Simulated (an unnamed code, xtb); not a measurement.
One start relaxed at several levels (xtb for GFN2-xTB, else the unnamed code in def2-TZVP; the unnamed code runs restricted): F2H4O2Si2 (intended: SMILES O[Si](F)(F)O[SiH3]), all coordinates scaled by 0.85.

```xyz
10

O     -0.6460     1.5679    -1.4560
Si     0.0364     0.6847    -0.5168
F      0.4948     1.4600     0.6006
F      1.1590     0.0821    -1.1779
O     -0.9017    -0.3467    -0.0681
Si    -0.1700    -1.2017     0.8676
H     -0.0636     2.1340    -1.6772
H      0.8030    -1.7423     0.2967
H     -0.9341    -2.1009     1.2789
H      0.2221    -0.5371     1.8522
```
Charge 0, spin multiplicity 1.

Bonds are judged by distance (1.2 times the sum of covalent radii, 1.32 for bridging hydrogen, 1.5 where pieces are held stiffly; atoms across a flat four-ring of two O, N, S or halogen bridges, and doubly bridged s-block atoms, are not joined).

```csv
level,first stationary point,lowering from it (kcal/mol),final structure,point group,F–Si bonds (Å),O–Si bonds (Å),O–H bonds (Å),lowest mode (cm⁻¹),"rough cost (core-s, shared machine)"
GFN2-xTB,minimum,0.0,same bonds,Cs,1.593,1.582 to 1.635,0.953,21,-
PBE,very flat minimum (lowest mode 1i cm⁻¹; its symmetry is not resolved),0.0,same bonds,Cs,1.600,1.608 to 1.659,0.969,1i,400
PBE0,very flat minimum (lowest mode 10i cm⁻¹; its symmetry is not resolved),0.0,same bonds,Cs,1.581,1.590 to 1.640,0.958,10i,800
```
